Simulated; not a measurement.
U IV, configuration [Rn] 5f3 (the NIST ground configuration). Method: scalar-relativistic Kohn-Sham, PBEsol, spin-polarised, spherical densities, point nucleus; open shells are filled with parallel spins first (spin-orbit coupling, left out, can overturn this in heavy ions); computed with a radial shooting solver on a logarithmic mesh with Libxc functionals.

Local quantities along the radius. ELF = 1/(1 + alpha^2) is the electron localisation function; alpha = (tau - tau_W)/tau_unif compares the Pauli kinetic energy density with that of the uniform gas (summed over spins); -r V(r) is the screened charge that the Kohn-Sham potential of spin up presents (atomic units); 4 pi r^2 rho is in e/bohr; r v_xc is r times the local exchange-correlation potential of spin up (hartree bohr). tau is taken from the large components.

r (bohr)    ELF    alpha  -r V(r)  4 pi r^2 rho   r v_xc
0.001318  0.999  0.02382    91.17         31.61  -0.1725
0.001772  0.999  0.02876    90.87         44.98  -0.2056
0.002364  0.999  0.03629    90.48         61.61  -0.2447
0.003178  0.998  0.04921    89.95         81.92  -0.2914
0.004273  0.995  0.07259    89.25         103.4  -0.3429
0.005745  0.986   0.1189    88.34         122.0  -0.3958
0.007662  0.955   0.2162    87.20         132.0  -0.4434
0.0103    0.834   0.4465    85.71         130.6  -0.4821
0.01385   0.538   0.9264    83.82         120.9  -0.5088
0.01847   0.340    1.394    81.51         117.1  -0.5405
0.02483   0.437    1.135    78.61         134.6  -0.6321
0.03339   0.683   0.6819    75.06         167.6  -0.7709
0.04453   0.733   0.6039    70.90         180.2  -0.8703
0.05987   0.497    1.007    65.86         156.2  -0.8970
0.0805    0.365    1.318    60.05         144.6  -0.9493
0.1082    0.639   0.7516    53.60         170.7   -1.150
0.1444    0.655   0.7263    46.76         156.1   -1.229
0.1941    0.312    1.485    39.37         108.6   -1.156
0.2609    0.575   0.8604    32.02         120.1   -1.377
0.348     0.701   0.6530    25.27         110.7   -1.492
0.4679    0.367    1.313    19.29         57.38   -1.285
0.6291    0.488    1.024    14.42         39.87   -1.303
0.839     0.622   0.7802    10.57         30.48   -1.355
1.128     0.386    1.261    7.574         16.47   -1.238
1.517     0.537   0.9289    5.629         10.12   -1.208
2.039     0.622   0.7792    4.479         5.004   -1.082
2.72      0.288    1.572    3.796         1.293  -0.7310
3.656     0.018    7.288    3.461        0.1369  -0.4557
4.916     0.000    71.98    3.247      0.005445  -0.2464

On this mesh the ELF has minima near r = 0.018, 0.080, 0.19, 0.54, 1.1 bohr, which separate the shells, and maxima near 0.039 (0.74), 0.12 (0.71), 0.30 (0.70), 0.73 (0.64), 1.8 (0.63).

Cost: the calculation behind this took 0.48 s on one thread (processor not recorded).
